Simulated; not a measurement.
Consider the ligand exchange at a Ga–N bond: `C[N](C)[Ga]([OH])[F]` + silanol → `[OH][Ga]([F])[O][SiH3]` + dimethylamine.

Isolated molecules relaxed with PBE0-D4/def2-TZVP; ΔE leaves out vibrations. CCSD(T)/CBS is the MP2 limit (def2-TZVPP, def2-QZVPP) plus CCSD(T) − MP2 in def2-TZVPP, frozen cores. DFT in def2-TZVPP. B3LYP here is the variant with VWN-RPA as its local correlation; programs differ in this. For Ga outer-core shells are correlated without core-valence functions, which leaves a few kJ/mol of doubt a bond. Scalar relativity is left out up to krypton. One conformer a species, not always the lowest.

```
             level  ΔE (kcal/mol)  difference from CCSD(T)/CBS
            PBE-D4           -4.8                          0.4
           PBE0-D4           -5.6                         -0.4
          B3LYP-D4           -6.0                         -0.8
            B2PLYP           -7.0                         -1.8
               PBE           -5.5                         -0.3
            r2SCAN           -6.5                         -1.3
              PBE0           -6.3                         -1.1
     HF/def2-TZVPP          -11.1                         -5.9
SCS-MP2/def2-TZVPP           -6.9                         -1.7
CCSD(T)/def2-TZVPP           -6.4                         -1.2
     HF/def2-QZVPP          -11.4                         -6.2
    MP2/def2-QZVPP           -5.2                          0.0
SCS-MP2/def2-QZVPP           -6.5                         -1.3
      HF/CBS(def2)          -11.4                         -6.2
     MP2/CBS(def2)           -4.7                          0.5
    CCSD/CBS(def2)           -5.8                         -0.6
       CCSD(T)/CBS           -5.2                            0
```

Largest T1 diagnostic among the species: 0.014.

In def2-TZVPP, CCSD(T) changes the Hartree–Fock value by +4.7 kcal/mol (the triples alone add +0.5 kcal/mol) and MP2 changes it by +5.3 kcal/mol. From PBE to PBE0 (25 % exact exchange), in def2-TZVPP and without D4, ΔE moves by −0.7 kcal/mol. The D4 term adds +1.1 kcal/mol with B3LYP and +0.6 kcal/mol with PBE0; it sums over pairs of atoms, weighted by their polarisabilities, and B3LYP, whose exchange is more repulsive, gets the larger term.

CCSD(T)/CBS has its own doubt, a few kJ/mol and more with outer-core shells, so smaller differences from it don't rank the levels.

Wall-clock times of runs on species here (6 to 13 atoms): PBE-D4/def2-TZVPP single point (4 runs), 1.1 to 2.4 s each on 2 to 4 threads, plus one NVIDIA H100 GPU for one of the runs; B3LYP-D4/def2-TZVPP single point (4 runs), 1.2 to 3.9 s each on 2 to 4 threads, plus one NVIDIA H100 GPU for one of the runs; CCSD(T)/def2-TZVPP single point (4 runs), 5.5 s to 1.9 min each on 2 to 4 threads, plus one NVIDIA H100 GPU for one of the runs; PBE0-D4/def2-TZVP vibrational analysis (3 runs), 22 s to 1.8 min each on 2 to 4 threads. They ran on AMD EPYC 7R13 or Intel Xeon Platinum 8488C (where recorded). Some hosts and some GPUs were shared, so the times are rough. The program was a development build.
